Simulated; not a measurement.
Coulomb parameter of the 5f shell of the americium ion Am+ in the model configuration [Rn] 5f7 7s1, as a second difference U = [E(n + 0.5) + E(n - 0.5) - 2 E(n)] / (0.5)^2 with all orbitals relaxed. "Bare": the charge of the atom changes with n. "Screened": the 7s shell takes up the change at fixed total charge, which measures U(5f,5f) + U(7s,7s) - 2 U(5f,7s). Method: Dirac Kohn-Sham, PBE, spin-unpolarised, spherical densities, finite nucleus; open shells are shared between the two j in proportion to 2j + 1; Fermi nuclear charge, rms radius 5.9048 fm; computed with a radial shooting solver on a logarithmic mesh with Libxc functionals.

start: configuration [Rn] 5f7 7s1; E - E(n) (eV) 0.000
bare +0.5: configuration [Rn] 5f7.5 7s1; E - E(n) (eV) -3.022
bare -0.5: configuration [Rn] 5f6.5 7s1; E - E(n) (eV) 5.799
screened +0.5: configuration [Rn] 5f7.5 7s0.5; E - E(n) (eV) 0.535
screened -0.5: configuration [Rn] 5f6.5 7s1.5; E - E(n) (eV) 0.238

U(bare) = 11.107 eV, U(screened by 7s) = 3.093 eV.

Run times: 5 timed runs behind this needed 0.21 to 0.23 s of wall time each (median 0.22 s), on one thread (processor not recorded).
